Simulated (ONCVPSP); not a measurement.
## Pseudopotential generation for lead (Pb): ONCV, LDA (Perdew-Zunger), fully relativistic.

The input file (ONCVPSP 4.0.1):

```
# ATOM AND REFERENCE CONFIGURATION
# atsym  z   nc   nv     iexc    psfile
  Pb 82.00   13    2        3      upf
#
#   n    l    f
    1    0    2.00
    2    0    2.00
    2    1    6.00
    3    0    2.00
    3    1    6.00
    3    2   10.00
    4    0    2.00
    4    1    6.00
    4    2   10.00
    4    3   14.00
    5    0    2.00
    5    1    6.00
    5    2   10.00
    6    0    1.75
    6    1    2.25
#
# PSEUDOPOTENTIAL AND OPTIMIZATION
# lmax
    2
#
#   l,   rc,      ep,       ncon, nbas, qcut
    0    1.60    0.00    4    8    4.50
    1    2.90    0.00    4    9    2.50
    2    3.10    0.03    3    7    2.80
#
# LOCAL POTENTIAL
# lloc, lpopt,  rc(5),   dvloc0
    4    5    1.45    0.00
#
# VANDERBILT-KLEINMAN-BYLANDER PROJECTORs
# l, nproj, debl
    0    2    1.30
    1    2    1.50
    2    2    3.20
#
# MODEL CORE CHARGE
# icmod, fcfact, rcfact
    3    2.00    1.40
#
# LOG DERIVATIVE ANALYSIS
# epsh1, epsh2, depsh
   -2.00    5.00    0.02
#
# OUTPUT GRID
# rlmax, drl
    6.00    0.01
#
# TEST CONFIGURATIONS
# ncnf
    4
# nvcnf
#   n    l    f
    2
    6    0    2.00
    6    1    2.00
#
    2
    6    0    2.00
    6    1    1.00
#
    2
    6    0    2.00
    6    1    0.00
#
    2
    6    0    0.00
    6    1    4.00
#
```

Command:

```bash
oncvpspr.x < Pb.dat > Pb.out
```

Output (shortened: citation, most of the input echo, consistency checks and plot data are left out):

```
ONCVPSP  (Optimized Norm-Conservinng Vanderbilt PSeudopotential)
relativistic version 4.0.1

#   n    l    f        energy (Ha)
    1    0    2.00    -3.2307417D+03
    2    0    2.00    -5.7741040D+02
    2    1    6.00    -4.7421485D+02    -5.5460914D+02
    3    0    2.00    -1.3858707D+02
    3    1    6.00    -1.1035223D+02    -1.2828617D+02
    3    2   10.00    -8.9564055D+01    -9.3382621D+01
    4    0    2.00    -3.1356889D+01
    4    1    6.00    -2.2502358D+01    -2.6901802D+01
    4    2   10.00    -1.4415637D+01    -1.5236627D+01
    4    3   14.00    -4.8135738D+00    -4.9986234D+00
    5    0    2.00    -5.3062816D+00
    5    1    6.00    -2.9502651D+00    -3.7804557D+00
    5    2   10.00    -7.5667515D-01    -8.5246151D-01
    6    0    1.75    -4.6130806D-01
    6    1    2.25    -1.2827700D-01    -1.8511263D-01

Reference configufation results
  iterations    22
  all-electron total energy (Ha)   -2.09172134D+04

Begin loop to  construct optimized pseudo wave functions
and semi-local pseudopoentials for all angular momenta

   Wellstate for l =  0  n =  7 kap= -1
     eigenvalue =   0.8387
     asymptotic potential =   1.3387
     half-point radius =  3.5637

Calculating optimized projector #   1

 for l=   0

    Fraction of norm inside rc  0.169469
    Optimizing pswf for qcut=   4.50 a_B^-1,  ecut=  10.12 Ha

optimize: ERROR ps0norm > uunorm, code will stop
```

The run stopped because the continuity conditions at rc already need more norm inside rc than the all-electron wave has, so norm conservation cannot be met.

The run took about 0.46 s on one core of a shared server CPU.
